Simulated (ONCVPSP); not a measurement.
# Before and after: ONCV potential for americium (Am)

Am (Z = 95), optimised norm-conserving Vanderbilt (ONCV), made with ONCVPSP 4.0.1 (PBE, scalar-relativistic). Core [Xe] 4f14 5d10 5f6, reference 6s2 6p6 6d1 7s2. Waves: 6s+7s: rc 2.50 bohr, ncon 4, nbas 7, qcut 4.3 1/bohr, 2 projectors; 6p: rc 2.35 bohr, ncon 3, nbas 6, qcut 7.2 1/bohr, 2 projectors, debl 3.5 Ha; 6d: rc 4.00 bohr, ncon 3, nbas 8, qcut 4.3 1/bohr, 2 projectors, debl 3.6 Ha; f scattering state at 0.25 Ha: rc 3.55 bohr, ncon 3, nbas 7, qcut 3.5 1/bohr, 1 projector. Local part: polynomial inside 2.00 bohr (lpopt 5, dvloc0 -1 Ha). Core correction: Teter function, fcfact 5, rcfact 1.75.

All-electron outer shells of the reference configuration (PBE, scalar-relativistic, ld1.x):

```tsv
shell	level (eV)	outermost node (bohr)	outermost maximum (bohr)
6s	-54.03	0.73	1.26
6p	-25.33	0.83	1.50
5f	-5.99	0.41	0.95
7s	-4.45	1.64	3.31
6d	-2.10	1.00	2.27
```

Change: d: rc 3.16.

Cutoffs: the cutoffs (Ha) at which the residual kinetic energy of the hardest occupied pseudo-wave falls to 1 and 0.1 mHa per electron; they do not see the model core or the augmentation charge, which bear on the density cutoff. Errors are all-electron minus pseudo energies relative to the spin-unpolarised reference configuration.

Q: Predict the effect on cutoff, ghosts and configuration errors.

A: The potential gets neither clearly harder nor softer (13 Ha and 16 Ha → 13 Ha and 16 Ha); of the 3 tests that both files solve, the error grows in 0 and shrinks in 3 by more than 15 % and 0.3 meV (median size 92.0 → 69.9 meV); neither file shows a bound ghost. Less of the atom is replaced, so other configurations are described better.

| quantity | base | changed |
| --- | --- | --- |
| cutoff, loose | 13 Ha | 13 Ha |
| cutoff, tight | 16 Ha | 16 Ha |
| loose cutoff by channel | s 6.7 Ha, p 13 Ha, d 4.9 Ha | s 6.7 Ha, p 13 Ha, d 5.4 Ha |
| bound ghosts | none | none |
| GHOST(+) flags under 300 eV | s at 65.7 eV, d at 85.8 eV | s at 65.7 eV |
| tests with a reliable result | 3 of 4 | 3 of 4 |
| error for 6s2 6p6 6d1 7s1, meV [ΔE 7.03 eV] | -44 | -28 |
| error for 6s2 6p6 6d1 7s0, meV [ΔE 19.67 eV] | -280 | -199 |
| error for 6s2 6p6 6d1 7s0 7p2, meV [ΔE 7.14 eV] | -92 | -70 |
| s: phases at 2.54 bohr within 0.05 rad from the reference energy up to (Ha; the scan ends near 5) | 2.1 | 2.1 |
| p: phases at 2.38 bohr within 0.05 rad from the reference energy up to (Ha; the scan ends near 5) | to the end of the scan | to the end of the scan |
| f: phases at 3.60 bohr within 0.05 rad from the reference energy up to (Ha; the scan ends near 5) | 0.4 | 0.4 |
| rms error of d²Exc/dni dnj with the model core, mHa | 2.75 | 2.75 |

The phases are scanned on a grid, which can step over a narrow ghost, so a range of agreement may be shorter than given.

Timing: of two timed runs behind this, the shorter took 4.7 s of wall time and the longer 4.9 s, on one thread (processor not recorded).
